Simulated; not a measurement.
Values are calculated unless marked as measured or tabulated.
Problem. Coulomb parameter of the 3d shell of the vanadium ion V+ in the model configuration [Ar] 3d3 4p1, as a second difference U = [E(n + 0.5) + E(n - 0.5) - 2 E(n)] / (0.5)^2 with all orbitals relaxed. "Bare": the charge of the atom changes with n. "Screened": the 4p shell takes up the change at fixed total charge, which measures U(3d,3d) + U(4p,4p) - 2 U(3d,4p). Code: a radial shooting solver on a logarithmic mesh with Libxc functionals. Model: Dirac Kohn-Sham, LDA (Slater exchange, Perdew-Wang correlation), spin-unpolarised, spherical densities, point nucleus; open shells are shared between the two j in proportion to 2j + 1. Estimate both.

Solution. U(bare) = 12.280 eV, U(screened by 4p) = 3.782 eV.

Timing: 5 timed runs behind this needed 0.14 to 0.16 s of wall time each (median 0.15 s), on one thread of Arm Neoverse N1. The hosts were shared with other jobs, which can slow a run.
